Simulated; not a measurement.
Minus the highest occupied eigenvalue as an estimate of the ionisation energy, Bk80+ to Bk96+. The LB94 potential has the -1/r tail that LDA and GGA lack but no energy functional. Calculated with a radial shooting solver on a logarithmic mesh with Libxc functionals: scalar-relativistic Kohn-Sham, LB94 model potential, spin-polarised, spherical densities, finite nucleus; open shells are filled with parallel spins first (spin-orbit coupling, left out, can overturn this in heavy ions); Fermi nuclear charge, rms radius 5.82 fm (estimated from 0.836 A^(1/3) + 0.57 fm).

species  configuration     HOMO  -e(HOMO) (eV)  <r> (bohr)  IE, NIST (eV)    kind
Bk80+     [Ne] 3s2 3p5  3p down        11541.7       0.132          11190  theory
Bk81+     [Ne] 3s2 3p4  3p down        11717.3       0.131          11380  theory
Bk82+     [Ne] 3s2 3p3    3p up        11919.4       0.131          11550  theory
Bk83+     [Ne] 3s2 3p2    3p up        12097.5       0.130          13090  theory
Bk84+     [Ne] 3s2 3p1    3p up        12276.0       0.130          13300  theory
Bk85+         [Ne] 3s2       3s        13792.0       0.127          13720  theory
Bk86+         [Ne] 3s1    3s up        13984.0       0.127          13910  theory
Bk87+             [Ne]       2p          29611      0.0491          28380  theory
Bk88+     [He] 2s2 2p5  2p down          30079      0.0489          28800  theory
Bk89+     [He] 2s2 2p4  2p down          30545      0.0486          29300  theory
Bk90+     [He] 2s2 2p3    2p up          31121      0.0484          29800  theory
Bk91+     [He] 2s2 2p2    2p up          31601      0.0481          35500  theory
Bk92+     [He] 2s2 2p1    2p up          32077      0.0479          36200  theory
Bk93+         [He] 2s2       2s          37081      0.0511          37000  theory
Bk94+         [He] 2s1    2s up          37568      0.0509          37458  theory
Bk95+             [He]       1s         147420      0.0125         146917  theory
Bk96+              1s1    1s up         149512      0.0125         149398  theory

Reference values: NIST Atomic Spectra Database (exp. = measured, semi-emp. = semi-empirical, theory = theoretical value adopted there). Open shells are spherical and high-spin; term and fine-structure splittings are not resolved. Spin-orbit splitting is averaged out at the scalar-relativistic level.

Run times: 17 timed runs behind this took 0.04 to 0.16 s of wall time each (median 0.11 s), on one thread (processor not recorded).
